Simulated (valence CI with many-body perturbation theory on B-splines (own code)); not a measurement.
# Level structure of Bk⁹¹⁺

Method: valence CI with perturbative core correlation (CI+MBPT): four valence electrons over a frozen Dirac-Fock core [He], a basis of 11 s, 11 p, 10 d, 8 f, 5 g, 2 h functions for each j, with the one-electron correlation potential Σ1, the two-electron term Σ2, the three-electron term Σ3, Breit, model QED; selected CI, second order for the rest, scaled by the run's own slope (own B-spline code, finite nucleus).

No measured spectrum was set against this ion. As an estimate, large intervals hold to a few tenths of a per cent, small ones and those within an open d or f shell to about a per cent. Among the levels kept, up to 990 cm⁻¹ of a level comes from second order outside the variational space, and about a tenth of that is noise between levels of different J, which matters for small intervals.

Levels 136 to 160 of 160, with energies above the lowest level, (2s^2 2p1/2^2) J=0. "Leading %" is the weight of the configuration and term that name the level; weights of strongly mixed levels are sums over their largest components and can fall short. In the jj column 3d3/2^4 stands for four electrons in 3d with j = 3/2. Lifetimes count E1, E2, E3, M1 and M2 decay at the calculated energies, and are blank where another channel may lead or the interval is too uncertain; long ones can be off by a factor of two.

| No. | Configuration | Term | J | E (eV) | Leading % | Lifetime | Leading jj |
| --- | --- | --- | --- | --- | --- | --- | --- |
| 136 | 2s 2p2 3d | 3P | 2 | 28308 | 34 | 179 as | 2s 2p1/2 2p3/2 3d5/2 (75 %) |
| 137 | 2s 2p2 3d | 3D | 3 | 28312 | 21 | 670 as | 2s 2p1/2 2p3/2 3d5/2 (64 %) |
| 138 | 2s 2p2 3d | 1F | 3 | 28314 | 41 | 149 as | 2s 2p1/2 2p3/2 3d5/2 (97 %) |
| 139 | 2s 2p2 3d | 3P | 1 | 28316 | 42 | 216 as | 2s 2p1/2 2p3/2 3d5/2 (98 %) |
| 140 | 2s 2p2 3d | 3D | 2 | 28321 | 41 | 206 as | 2s 2p1/2 2p3/2 3d5/2 (99 %) |
| 141 | 2p3 3p | 3P | 2 | 28337 | 24 | 362 as | 2p1/2^2 2p3/2 3p3/2 (73 %) |
| 142 | 2p3 3p | 3P | 0 | 28373 | 66 | 824 as | 2p1/2^2 2p3/2 3p3/2 (97 %) |
| 143 | 2p3 3d | 3D° | 2 | 28391 | 33 | 1.23 fs | 2p1/2^2 2p3/2 3d3/2 (98 %) |
| 144 | 2p3 3d | 3F° | 3 | 28399 | 27 | 2.34 fs | 2p1/2^2 2p3/2 3d3/2 (98 %) |
| 145 | 2p3 3d | 3D° | 1 | 28409 | 36 | 623 as | 2p1/2^2 2p3/2 3d3/2 (98 %) |
| 146 | 2p3 3d | 3P° | 0 | 28420 | 66 | 3.50 fs | 2p1/2^2 2p3/2 3d3/2 (99 %) |
| 147 | 2s 2p2 4p | 3P° | 2 | 28435 | 38 | 6.07 fs | 2s 2p1/2^2 4p3/2 (99 %) |
| 148 | 2s 2p2 4p | 3D° | 1 | 28438 | 29 | 1.11 fs | 2s 2p1/2^2 4p3/2 (99 %) |
| 149 | 2s 2p2 4d | 3D | 1 | 28471 | 49 | 1.47 fs | 2s 2p1/2^2 4d3/2 (100 %) |
| 150 | 2s 2p2 4d | 3D | 2 | 28473 | 30 | 1.44 fs | 2s 2p1/2^2 4d3/2 (100 %) |
| 151 | 2s 2p2 4d | 3D | 3 | 28626 | 40 | 460 as | 2s 2p1/2^2 4d5/2 (100 %) |
| 152 | 2s 2p2 4d | 3D | 2 | 28634 | 27 | 456 as | 2s 2p1/2^2 4d5/2 (100 %) |
| 153 | 2s 2p2 4f | 3F° | 2 | 28645 | 47 | 928 as | 2s 2p1/2^2 4f5/2 (100 %) |
| 154 | 2s 2p2 4f | 3F° | 3 | 28645 | 29 | 889 as | 2s 2p1/2^2 4f5/2 (99 %) |
| 155 | 2s 2p2 4f | 3F° | 4 | 28704 | 27 | 1.64 fs | 2s 2p1/2^2 4f7/2 (82 %) |
| 156 | 2s 2p2 4f | 3F° | 3 | 28713 | 26 | 841 as | 2s 2p1/2^2 4f7/2 (96 %) |
| 157 | 2p3 3d | 3F° | 4 | 28753 | 40 | 1.55 fs | 2p1/2^2 2p3/2 3d5/2 (81 %) |
| 158 | 2p3 3d | 3D° | 2 | 28762 | 33 | 281 as | 2p1/2^2 2p3/2 3d5/2 (99 %) |
| 159 | 2p3 3d | 3D° | 3 | 28785 | 45 | 132 as | 2p1/2^2 2p3/2 3d5/2 (95 %) |
| 160 | 2p3 3d | 1P° | 1 | 28804 | 31 | 188 as | 2p1/2^2 2p3/2 3d5/2 (99 %) |

Where two levels of one J and parity lie close, their mixing, g and order are uncertain.

Time and hardware: the run behind this took 98 s (wall time) on one thread of Arm Neoverse V1. The host was shared with other jobs, which can slow a run.
